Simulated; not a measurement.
Correlation energies from several functionals, in hartree. Species: Cs+ [Xe]; B4+ 1s1; Ba2+ [Xe]. All-electron calculation, non-relativistic Kohn-Sham, LDA (Slater exchange, Perdew-Wang correlation), spin-polarised, spherical densities, point nucleus. Program: a radial shooting solver on a logarithmic mesh with Libxc functionals. Every spin shell is full or empty, so the densities are truly spherical. Functionals are evaluated on that one density, not self-consistently.

PW92: Cs+ -5.2402; B4+ -0.040465; Ba2+ -5.2974
VWN5: Cs+ -5.2625; B4+ -0.040395; Ba2+ -5.3199
PZ: Cs+ -5.2409; B4+ -0.040669; Ba2+ -5.2981
PBE: Cs+ -2.9476; B4+ -0.0061984; Ba2+ -2.9755
PBEsol: Cs+ -3.3305; B4+ -0.0087022; Ba2+ -3.3617
AM05: Cs+ -4.8886; B4+ -0.035322; Ba2+ -4.9440
OP (B88): Cs+ -2.6954; B4+ 0; Ba2+ -2.7203
revTPSS: Cs+ -2.9839; B4+ 0; Ba2+ -3.0108
SCAN: Cs+ -2.9386; B4+ 0; Ba2+ -2.9666
r2SCAN: Cs+ -2.9578; B4+ 0; Ba2+ -2.9861
B95: Cs+ -3.6074; B4+ 0; Ba2+ -3.6569
Tao-Mo: Cs+ -2.8500; B4+ 0; Ba2+ -2.8786

Time and hardware: 3 timed runs behind this took 0.06 to 0.23 s of wall time each, on one thread (processor not recorded).
